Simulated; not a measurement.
`F[SiH2]C1C=NC1` + `O[SiH2]F` → `F[SiH2]O[SiH2]F` + `C1=NCC1`  (ligand exchange at the Si–C bond)

Isolated molecules relaxed with PBE0-D4/def2-TZVP; ΔE leaves out vibrations. CCSD(T)/CBS is the MP2 limit (def2-TZVPP, def2-QZVPP) plus CCSD(T) − MP2 in def2-TZVPP, frozen cores. Functionals use def2-TZVPP. Each species was taken in one conformer, which may not be the lowest.

`F[SiH2]C1C=NC1`:

```xyz
12

F    -0.169    2.738    0.509
Si   -0.577    1.455   -0.360
C    -0.139   -0.103    0.562
C     1.306   -0.488    0.620
N     1.296   -1.522   -0.136
C    -0.165   -1.390   -0.318
H     0.173    1.507   -1.639
H    -2.039    1.519   -0.606
H    -0.687   -0.163    1.508
H     2.173   -0.054    1.116
H    -0.720   -2.225    0.113
H    -0.453   -1.275   -1.368
```

`O[SiH2]F`:

Z-matrix (Å, degrees):
```
Si
F 1 1.596
O 1 1.630 2 111.0
H 1 1.482 2 106.0 3 121.4
H 1 1.474 2 108.2 3 -116.3
H 3 0.958 1 119.1 2 71.8
```

`F[SiH2]O[SiH2]F`:

Cartesian coordinates in Å:
```
F 1.645 1.321 -1.126
Si 0.677 0.091 -1.422
O 0.046 -0.440 -0.026
Si -0.664 -0.219 1.415
F -1.872 0.807 1.252
H -0.396 0.572 -2.316
H 1.489 -0.993 -2.010
H -1.223 -1.509 1.863
H 0.297 0.369 2.370
```

`C1=NCC1`:

Z-matrix (Å, degrees):
```
C
N 1 1.485
C 1 1.968 2 40.6
C 1 1.547 2 89.1 3 0.0
H 1 1.092 2 112.6 3 -118.0
H 1 1.092 2 112.6 3 118.0
H 3 1.090 2 126.2 1 180.0
H 4 1.092 1 116.3 2 114.7
H 4 1.092 1 116.3 2 -114.7
```

```csv
level,ΔE (kJ/mol)
PBE-D4,-107.5
PBE,-109.7
```

Task: What does CCSD(T)/CBS give? (Best estimate.)

Result: the program gave: -124.3 kJ/mol. The listed levels differ from it by 16.8, 14.6 kJ/mol.

Largest T1 diagnostic among the species: 0.012.

The D4 term adds +3.6 kJ/mol with B3LYP and +2.0 kJ/mol with PBE0; it sums over pairs of atoms, weighted by their polarisabilities, and B3LYP, whose exchange is more repulsive, gets the larger term. From PBE to PBE0 (25 % exact exchange), in def2-TZVPP and without D4, ΔE moves by −7.2 kJ/mol. In def2-TZVPP, CCSD(T) changes the Hartree–Fock value by +27.7 kJ/mol (the triples alone add +4.6 kJ/mol) and MP2 changes it by +29.7 kJ/mol.

B3LYP here is the variant with VWN-RPA as its local correlation; programs differ in this.

CCSD(T)/CBS has its own doubt, a few kJ/mol and more with outer-core shells, so smaller differences from it don't rank the levels.

Wall-clock times of runs on species here (6 to 12 atoms): PBE-D4/def2-TZVPP single point (4 runs), 1.5 to 3.4 s each; PBE0-D4/def2-TZVPP single point (4 runs), 1.4 to 4.1 s each; MP2/def2-QZVPP single point (4 runs), 7.5 to 61 s each; PBE0-D4/def2-TZVP relaxation (4 runs), 12 to 38 s each; PBE0-D4/def2-TZVP vibrational analysis (3 runs), 38 s to 2.6 min each; CCSD(T)/def2-TZVPP single point (4 runs), 16 s to 6 min each. They ran on 2 to 4 threads of Arm Neoverse V1 or Arm Neoverse V2 (where recorded). Some hosts were shared, and the program was a development build.
